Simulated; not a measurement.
Reactions of CH$_{6}$InN (`C[NH][InH2]`).

Computed with an electronic-structure code on PBE0-D4/def2-TZVP structures; ΔE is electronic, products minus reactants. CCSD(T)/CBS is the MP2 limit (def2-TZVPP, def2-QZVPP) plus CCSD(T) − MP2 in def2-TZVPP, frozen cores. This one scheme is used for every species. Elements past krypton have def2 core potentials. For Ga, Ge, In, Se, Sn outer-core shells are correlated without core-valence functions, which leaves a few kJ/mol of doubt a bond. Scalar relativity is left out up to krypton. One conformer a species, not always the lowest.

Task: Order these by ΔE at CCSD(T)/CBS, lowest first. (Estimate.)
A. `C[NH][InH2]` + `[NH2][GaH][OH]` → `[OH][GaH][NH][InH2]` + CH₃NH₂
B. `C[NH][InH2]` + NH₃ → `[NH2][InH2]` + CH₃NH₂
C. `C[NH][InH2]` + `[SeH][SnH3]` → `C[Se][SnH3]` + `[NH2][InH2]`
D. `C[NH][InH2]` + `[F][GeH2][CH2][GeH3]` → `[F][GeH2][InH2]` + `CN[CH2][GeH3]`

Result: C (-33.5 kJ/mol), A (-15.5 kJ/mol), B (+2.4 kJ/mol), D (+59.8 kJ/mol).

Largest T1 diagnostic: 0.016, for `C[NH][InH2]`.

Wall-clock times of runs on species here (4 to 13 atoms): PBE0-D4/def2-TZVPP single point (11 runs), 0.46 to 6 s each; PBE0-D4/def2-TZVP vibrational analysis (9 runs), 7.5 s to 3 min each. They ran on 2 to 4 threads of AMD EPYC 7R13 or Arm Neoverse V1 (where recorded). Some hosts were shared, and the program was a development build.
